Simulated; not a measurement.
Reactions of FHMgO (`[OH][Mg][F]`).

Isolated molecules relaxed with PBE0-D4/def2-TZVP; ΔE leaves out vibrations. CCSD(T)/CBS is the MP2 limit (def2-TZVPP, def2-QZVPP) plus CCSD(T) − MP2 in def2-TZVPP, frozen cores. This one scheme is used for every species. Functionals use def2-TZVPP. def2 core potentials past Kr. For Br, Cd, Ge, Mg, Na outer-core shells are correlated without core-valence functions, which leaves a few kJ/mol of doubt a bond. Scalar relativity is left out up to krypton. Each species was taken in one conformer, which may not be the lowest.

```
                                                                         reaction  HF/CBS(def2) (kcal/mol)  B2PLYP (kcal/mol)
                             `[OH][Mg][F]` + `O[SiH3]` → `[F][Mg][O][SiH3]` + H₂O                     -9.4               -8.0
`[OH][Mg][F]` + `[OH][GeH]([SiH3])[SH]` → `[OH][Mg][SH]` + `[OH][GeH]([F])[SiH3]`                      2.6                6.7
                  `[OH][Mg][F]` + `C[S][Cd][OH]` → `C[S][Mg][F]` + `[OH][Cd][OH]`                     20.2               19.2
                          `[OH][Mg][F]` + `C[S][Na]` → `C[S][Mg][OH]` + `[F][Na]`                     10.6                8.5
                                   `[OH][Mg][F]` + `CNC` → `C[N](C)[Mg][F]` + H₂O                     21.9               18.6
                                      `[OH][Mg][F]` + CH₃OH → `C[O][Mg][F]` + H₂O                      0.4                0.4
                           `[OH][Mg][F]` + `CC(N)=S` → `[NH2][Mg][F]` + `CC(O)=S`                     20.7               18.6
                                        `[OH][Mg][F]` + HBr → `[F][Mg][Br]` + H₂O                    -25.3              -20.7
                                      `[OH][Mg][F]` + NH₃ → `[NH2][Mg][OH]` + H–F                     32.6               30.2
                                           `[OH][Mg][F]` + H₂ → `[OH][MgH]` + H–F                     35.4               37.7
```

(1) Give the CCSD(T)/CBS values in the same order. (Estimate.)

Largest T1 diagnostic: 0.017, for `[OH][Cd][OH]`.

Answers

(1) The calculation gave: -9.6, 7.8, 19.9, 8.0, 17.3, -0.3, 19.1, -21.4, 29.0, 37.1 kcal/mol.

Wall times of runs on species here (2 to 11 atoms): PBE0-D4/def2-TZVPP single point (27 runs), 0.05 to 3.6 s each; CCSD(T)/def2-TZVPP single point (27 runs), 0.1 s to 3.1 min each; MP2/def2-QZVPP single point (17 runs), 1.9 to 25 s each; PBE0-D4/def2-TZVP vibrational analysis (26 runs), 0.15 s to 1.8 min each. They ran on 2 to 4 threads of various AMD EPYC, Arm Neoverse and Intel Xeon processors (where recorded). Some hosts were shared, and the program was a development build.
